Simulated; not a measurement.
The numbers below are computed, except where a source is named.
Species: U2+. Configuration: [Rn] 5f3.5 7p0.5 (fractional occupations, a model configuration).

Level of theory: scalar-relativistic Kohn-Sham, PBE, spin-polarised, spherical densities, point nucleus; open shells are filled with parallel spins first (spin-orbit coupling, left out, can overturn this in heavy ions) (a radial shooting solver on a logarithmic mesh with Libxc functionals).

Energy parts (eV):
| part | energy |
|---|---|
| total | -761331.00 |
| kinetic | 896634.00 |
| electron-nucleus | -1927339.99 |
| Hartree | 282209.69 |
| exchange-correlation | -12834.71 |

Orbitals (lengths in bohr, moments of r in powers of bohr; r(max) is where P^2 peaks):
orbital,occ.,eigenvalue (eV),r(max),<r^4>
1s up,1,-116123.1,0.008112,1.951e-07
1s down,1,-116123.1,0.008112,1.951e-07
2s up,1,-21721.65,0.04826,0.00002674
2s down,1,-21721.64,0.04826,0.00002674
2p up,3,-18034.66,0.04127,0.00002441
2p down,3,-18034.65,0.04127,0.00002441
3s up,1,-5493.279,0.1366,0.0009437
3s down,1,-5492.989,0.1366,0.0009437
3p up,3,-4470.369,0.1395,0.001128
3p down,3,-4470.066,0.1395,0.001128
3d up,5,-3586.324,0.1140,0.0008713
3d down,5,-3586.090,0.1140,0.0008712
4s up,1,-1408.862,0.3043,0.01909
4s down,1,-1408.669,0.3043,0.01909
4p up,3,-1074.908,0.3254,0.02658
4p down,3,-1074.749,0.3254,0.02658
4d up,5,-739.8807,0.3285,0.03346
4d down,5,-739.7079,0.3285,0.03344
4f up,7,-384.7966,0.2855,0.03878
4f down,7,-384.5176,0.2856,0.03870
5s up,1,-322.6892,0.6332,0.3475
5s down,1,-321.7140,0.6327,0.3452
5p up,3,-219.8442,0.7043,0.5768
5p down,3,-218.5107,0.7033,0.5718
5d up,5,-111.9365,0.7977,1.205
5d down,5,-110.1970,0.7958,1.195
6s up,1,-61.7194,1.352,8.392
6s down,1,-59.7124,1.354,8.580
6p up,3,-37.1296,1.616,19.85
6p down,3,-35.4852,1.625,20.67
5f up,3.5,-16.9023,1.070,15.30
7s up,0,-15.6310,3.197,270.7
5f down,0,-14.9996,1.067,17.42
6d up,0,-14.9923,2.278,118.8
7s down,0,-14.6985,3.221,263.6
6d down,0,-13.9175,2.309,122.0
7p up,0.5,-10.8007,4.105,713.5
6f up,0,-5.0585,5.854,3255

The highest occupied level is 7p up at -10.801 eV. The configuration is held as typed, so some empty levels lie below it. Spin moment in Bohr magnetons: 4. Summed over all electrons, <r^2> = 66.31 bohr^2, which gives a Langevin (diamagnetic) susceptibility term of -52.5 x 10^-6 cm^3/mol.

Cost: the calculation behind this took 0.52 s of wall time on one thread (processor not recorded).
